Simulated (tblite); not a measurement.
Compound: C5H10F2SSi.
Z-matrix (Å and degrees, GFN2-xTB geometry), rows numbered from 1:
```
C 
C   1  1.5303
Si  2  1.9521  1  107.64
C   2  1.5249  1  109.35  3  -118.35
F   4  1.3791  2  110.60  1   -67.71
C   2  1.4745  1  111.87  3   115.93
S   6  1.6323  2  123.23  1   -24.91
C   6  1.5019  2  119.98  1   154.94
F   8  1.3769  6  113.23  2    40.97
H   1  1.0897  2  109.79  3  -179.87
H   1  1.0878  2  110.47  3    60.31
H   1  1.0861  2  111.04  3   -60.49
H   3  1.4637  2  104.60  1   -58.96
H   3  1.4592  2  105.62  1    59.07
H   3  1.4557  2  110.57  1  -178.82
H   4  1.0917  2  113.48  1   172.70
H   4  1.0941  2  110.39  1    49.52
H   8  1.0936  6  110.53  2   161.03
H   8  1.0987  6  109.57  2   -78.21
```

Calculated harmonic vibrations of the isolated species, GFN2-xTB (tblite), most abundant isotopes, no scaling. This tight-binding method is rough: wavenumbers can miss measured ones by several per cent, in bad cases by 10 to 20. Modes of hydrogen on silicon can be 10 to 20 % off. One conformer, not necessarily the lowest.

Harmonic wavenumbers (cm⁻¹): 51.0, 83.1, 104.7, 122.2, 134.5, 161.9, 198.4, 222.8, 254.3, 282.3, 339.5, 352.9, 398.5, 452.5, 531.9, 554.2, 567.9, 678.0, 752.9, 754.7, 773.4, 801.8, 916.7, 934.6, 958.4, 1012.0, 1018.4, 1083.8, 1102.4, 1140.7, 1182.3, 1192.9, 1227.5, 1282.9, 1319.6, 1322.2, 1414.3, 1424.8, 1464.9, 1486.6, 1496.3, 2275.1, 2318.6, 2351.1, 2909.8, 2955.9, 2972.3, 2988.8, 3016.3, 3028.9, 3051.8.

A = 1101, B = 1004, C = 943.3 MHz; mass 168.024 u (most abundant isotopes); point group C1, symmetry number 1.

Question: What is the zero-point energy?

Answer: ½Σν̃ = 29712 cm⁻¹ = 355.43 kJ/mol.

Question: Entropy at 400 K, 1 bar (ideal gas, RRHO, classical rotation)?

Answer: Translation 178.87, rotation 129.66, vibration 199.99: S = 508.5 J/(mol K).

Question: And Cp and H(400 K) − H(0)?

Answer: Cp = 225.87 J/(mol K), of which vibrations give 192.61 (their classical limit is 51 R = 424.0); H(400 K) − H(0) = 54.67 kJ/mol without the zero-point energy, 41.37 from vibrations.

Question: How do the functions run with temperature in this model?

Answer: 
```json
{"T (K)": "150", "S (J/(mol K))": "346.6", "Cp (J/(mol K))": "118.0", "H − H(0) (kJ/mol)": "11.22", "G − H(0) (kJ/mol)": "-40.78", "ln q(vib)": "3.51"}
{"T (K)": "250", "S (J/(mol K))": "417.7", "Cp (J/(mol K))": "163.6", "H − H(0) (kJ/mol)": "25.32", "G − H(0) (kJ/mol)": "-79.10", "ln q(vib)": "6.83"}
{"T (K)": "298.15", "S (J/(mol K))": "448.3", "Cp (J/(mol K))": "184.7", "H − H(0) (kJ/mol)": "33.71", "G − H(0) (kJ/mol)": "-99.96", "ln q(vib)": "8.39"}
{"T (K)": "600", "S (J/(mol K))": "612.5", "Cp (J/(mol K))": "287.4", "H − H(0) (kJ/mol)": "106.41", "G − H(0) (kJ/mol)": "-261.12", "ln q(vib)": "17.61"}
{"T (K)": "900", "S (J/(mol K))": "741.0", "Cp (J/(mol K))": "345.1", "H − H(0) (kJ/mol)": "202.04", "G − H(0) (kJ/mol)": "-464.87", "ln q(vib)": "25.77"}
```

q(vib) and H(0) count from the zero-point level.

Question: What must be added to the electronic energy to get the Gibbs energy at 400 K and 1 bar?

Answer: ZPE + [H(400 K) − H(0)] − T·S = 355.43 + 54.67 − 203.41 = 206.69 kJ/mol.

Hindered rotation and anharmonicity are outside this model. Other conformers, if any are populated, would add a mixing term that is left out. The structure is chiral; the term R ln 2 for an equal mix with its mirror image is left out.

Cost: the GFN2-xTB harmonic vibrations run behind this (19 atoms in its input) took 1.5 s of wall time on one thread of Arm Neoverse N1. The host was shared with other jobs.
